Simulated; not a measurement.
Molecular dynamics of Cl2FHOZr

input.yaml

```yaml
crystal:
  periodic: [false, false, false]
  atoms:
    - { symbol: Zr, position_ang: [-0.087719, -0.052664, -0.073387] }
    - { symbol: O, position_ang: [-0.323199, -0.100077, 1.793251] }
    - { symbol: H, position_ang: [-0.440932, -0.130262, 2.755538] }
    - { symbol: Cl, position_ang: [2.194066, -0.01553, -0.563336] }
    - { symbol: F, position_ang: [-0.904077, 1.509013, -0.746321] }
    - { symbol: Cl, position_ang: [-1.090739, -1.93248, -1.026344] }
basis:
  gaussian: { orbitals: def2-SVP }
hamiltonian:
  xc: lda
md:
  timestep: 0.5
  n_steps: 100
  ensemble: nvt_langevin
  temperature: 1000.0
  initial_velocities: maxwell_boltzmann
  seed: 197103
  friction: 0.005
```

Run as:

```bash
$ dft run input.yaml --threads 2 --pin off --max-ram 3072MiB --backend cpu --events-out ev --progress --plain --runs-dir out
```

It starts from a relaxed structure.

Output, in part (one step line in 2, the closing report, with atoms numbered from 0):

```
md step     0: t =     0.00 fs  T =   833.3 K  F+E_penalty+E_count = -30987.38066347 eV  E_kin = 0.646300 eV  (27 SCF iters)
md step     2: t =     1.00 fs  T =   835.5 K  F+E_penalty+E_count = -30987.37185404 eV  E_kin = 0.648002 eV  (29 SCF iters)
md step     4: t =     2.00 fs  T =   872.6 K  F+E_penalty+E_count = -30987.36041514 eV  E_kin = 0.676779 eV  (28 SCF iters)
md step     6: t =     3.00 fs  T =   794.7 K  F+E_penalty+E_count = -30987.34822881 eV  E_kin = 0.616324 eV  (28 SCF iters)
md step     8: t =     4.00 fs  T =   768.0 K  F+E_penalty+E_count = -30987.32634409 eV  E_kin = 0.595602 eV  (28 SCF iters)
md step    10: t =     5.00 fs  T =   730.2 K  F+E_penalty+E_count = -30987.29337693 eV  E_kin = 0.566318 eV  (28 SCF iters)
md step    12: t =     6.00 fs  T =   708.9 K  F+E_penalty+E_count = -30987.25666010 eV  E_kin = 0.549806 eV  (28 SCF iters)
md step    14: t =     7.00 fs  T =   679.1 K  F+E_penalty+E_count = -30987.22680207 eV  E_kin = 0.526682 eV  (29 SCF iters)
md step    16: t =     8.00 fs  T =   671.0 K  F+E_penalty+E_count = -30987.19703516 eV  E_kin = 0.520391 eV  (28 SCF iters)
md step    18: t =     9.00 fs  T =   583.2 K  F+E_penalty+E_count = -30987.16679794 eV  E_kin = 0.452283 eV  (29 SCF iters)
md step    20: t =    10.00 fs  T =   498.0 K  F+E_penalty+E_count = -30987.13823101 eV  E_kin = 0.386240 eV  (30 SCF iters)
md step    22: t =    11.00 fs  T =   437.8 K  F+E_penalty+E_count = -30987.11943481 eV  E_kin = 0.339525 eV  (29 SCF iters)
md step    24: t =    12.00 fs  T =   422.9 K  F+E_penalty+E_count = -30987.11167639 eV  E_kin = 0.327977 eV  (29 SCF iters)
md step    26: t =    13.00 fs  T =   444.4 K  F+E_penalty+E_count = -30987.11214514 eV  E_kin = 0.344649 eV  (29 SCF iters)
md step    28: t =    14.00 fs  T =   465.7 K  F+E_penalty+E_count = -30987.11620663 eV  E_kin = 0.361187 eV  (30 SCF iters)
md step    30: t =    15.00 fs  T =   487.1 K  F+E_penalty+E_count = -30987.12932518 eV  E_kin = 0.377749 eV  (30 SCF iters)
md step    32: t =    16.00 fs  T =   573.9 K  F+E_penalty+E_count = -30987.15261248 eV  E_kin = 0.445112 eV  (30 SCF iters)
md step    34: t =    17.00 fs  T =   631.6 K  F+E_penalty+E_count = -30987.17430362 eV  E_kin = 0.489817 eV  (31 SCF iters)
md step    36: t =    18.00 fs  T =   600.3 K  F+E_penalty+E_count = -30987.18523533 eV  E_kin = 0.465597 eV  (31 SCF iters)
md step    38: t =    19.00 fs  T =   631.5 K  F+E_penalty+E_count = -30987.19194327 eV  E_kin = 0.489795 eV  (29 SCF iters)
md step    40: t =    20.00 fs  T =   608.3 K  F+E_penalty+E_count = -30987.19451586 eV  E_kin = 0.471756 eV  (31 SCF iters)
md step    42: t =    21.00 fs  T =   598.2 K  F+E_penalty+E_count = -30987.18920164 eV  E_kin = 0.463922 eV  (32 SCF iters)
md step    44: t =    22.00 fs  T =   554.9 K  F+E_penalty+E_count = -30987.17571682 eV  E_kin = 0.430329 eV  (30 SCF iters)
md step    46: t =    23.00 fs  T =   532.2 K  F+E_penalty+E_count = -30987.15431668 eV  E_kin = 0.412779 eV  (29 SCF iters)
md step    48: t =    24.00 fs  T =   480.0 K  F+E_penalty+E_count = -30987.13122468 eV  E_kin = 0.372295 eV  (29 SCF iters)
md step    50: t =    25.00 fs  T =   548.5 K  F+E_penalty+E_count = -30987.11408889 eV  E_kin = 0.425358 eV  (30 SCF iters)
md step    52: t =    26.00 fs  T =   563.3 K  F+E_penalty+E_count = -30987.09778792 eV  E_kin = 0.436843 eV  (31 SCF iters)
md step    54: t =    27.00 fs  T =   533.6 K  F+E_penalty+E_count = -30987.07907306 eV  E_kin = 0.413809 eV  (31 SCF iters)
md step    56: t =    28.00 fs  T =   478.2 K  F+E_penalty+E_count = -30987.06601572 eV  E_kin = 0.370839 eV  (30 SCF iters)
md step    58: t =    29.00 fs  T =   438.9 K  F+E_penalty+E_count = -30987.05764677 eV  E_kin = 0.340410 eV  (31 SCF iters)
md step    60: t =    30.00 fs  T =   454.3 K  F+E_penalty+E_count = -30987.05352379 eV  E_kin = 0.352374 eV  (30 SCF iters)
md step    62: t =    31.00 fs  T =   497.4 K  F+E_penalty+E_count = -30987.05343251 eV  E_kin = 0.385761 eV  (30 SCF iters)
md step    64: t =    32.00 fs  T =   526.4 K  F+E_penalty+E_count = -30987.06117143 eV  E_kin = 0.408273 eV  (30 SCF iters)
md step    66: t =    33.00 fs  T =   577.6 K  F+E_penalty+E_count = -30987.07840654 eV  E_kin = 0.447928 eV  (31 SCF iters)
md step    68: t =    34.00 fs  T =   586.8 K  F+E_penalty+E_count = -30987.10098768 eV  E_kin = 0.455066 eV  (29 SCF iters)
md step    70: t =    35.00 fs  T =   651.6 K  F+E_penalty+E_count = -30987.12676396 eV  E_kin = 0.505383 eV  (29 SCF iters)
md step    72: t =    36.00 fs  T =   692.4 K  F+E_penalty+E_count = -30987.15505069 eV  E_kin = 0.536984 eV  (29 SCF iters)
md step    74: t =    37.00 fs  T =   729.0 K  F+E_penalty+E_count = -30987.18261869 eV  E_kin = 0.565404 eV  (29 SCF iters)
md step    76: t =    38.00 fs  T =   788.0 K  F+E_penalty+E_count = -30987.20800868 eV  E_kin = 0.611137 eV  (30 SCF iters)
md step    78: t =    39.00 fs  T =   812.5 K  F+E_penalty+E_count = -30987.22900634 eV  E_kin = 0.630133 eV  (29 SCF iters)
md step    80: t =    40.00 fs  T =   849.4 K  F+E_penalty+E_count = -30987.24245005 eV  E_kin = 0.658765 eV  (29 SCF iters)
md step    82: t =    41.00 fs  T =   847.1 K  F+E_penalty+E_count = -30987.24626068 eV  E_kin = 0.657003 eV  (29 SCF iters)
md step    84: t =    42.00 fs  T =   791.1 K  F+E_penalty+E_count = -30987.24758288 eV  E_kin = 0.613562 eV  (28 SCF iters)
md step    86: t =    43.00 fs  T =   769.4 K  F+E_penalty+E_count = -30987.24924932 eV  E_kin = 0.596726 eV  (28 SCF iters)
md step    88: t =    44.00 fs  T =   741.3 K  F+E_penalty+E_count = -30987.24187630 eV  E_kin = 0.574931 eV  (28 SCF iters)
md step    90: t =    45.00 fs  T =   782.9 K  F+E_penalty+E_count = -30987.22358291 eV  E_kin = 0.607195 eV  (29 SCF iters)
md step    92: t =    46.00 fs  T =   776.3 K  F+E_penalty+E_count = -30987.20538776 eV  E_kin = 0.602091 eV  (28 SCF iters)
md step    94: t =    47.00 fs  T =   754.3 K  F+E_penalty+E_count = -30987.19106431 eV  E_kin = 0.585017 eV  (29 SCF iters)
md step    96: t =    48.00 fs  T =   710.2 K  F+E_penalty+E_count = -30987.16529072 eV  E_kin = 0.550782 eV  (29 SCF iters)
md step    98: t =    49.00 fs  T =   667.7 K  F+E_penalty+E_count = -30987.13182411 eV  E_kin = 0.517864 eV  (29 SCF iters)
md step   100: t =    50.00 fs  T =   670.0 K  F+E_penalty+E_count = -30987.10569099 eV  E_kin = 0.519607 eV  (29 SCF iters)
Total energy: -30987.10576527 eV, -1138.7551330589 hartree
Atom 0 at    -0.137328    -0.106572    -0.102270 Å, force     0.281843     1.086407    -3.545484 eV/Å
Atom 1 at    -0.238585    -0.351491     1.675862 Å, force     0.354939    -0.547185     4.247468 eV/Å
Atom 2 at     0.216230    -0.415057     2.562381 Å, force    -0.740831     0.027751    -0.906083 eV/Å
Atom 3 at     2.188718     0.176930    -0.276812 Å, force    -0.186289    -0.038286    -0.169315 eV/Å
Atom 4 at    -1.066249     1.475629    -0.639171 Å, force     0.263574    -0.387883     0.287454 eV/Å
Atom 5 at    -1.003946    -1.874535    -1.367480 Å, force     0.026764    -0.140804     0.085960 eV/Å
Dipole moment:     0.078798    -0.081653     0.660103 e Å
```

All steps were run. The mean temperature of the second half is 34 % below the set value. A run of 0.05 ps of so small a system gives no equilibrium averages.

The same pairs are bonded in the first frame and the last. Pairs count as bonded within 1.25 times the sum of covalent radii (0.12 Å more for H–H).

Last frame:

```xyz
6
Properties=species:S:1:pos:R:3
Zr -0.137 -0.107 -0.102
O -0.239 -0.351 1.676
H 0.216 -0.415 2.562
Cl 2.189 0.177 -0.277
F -1.066 1.476 -0.639
Cl -1.004 -1.875 -1.367
```

Run time: 2.2 min on 2 threads of Arm Neoverse V1 (shared host), peak memory 0.14 GiB.
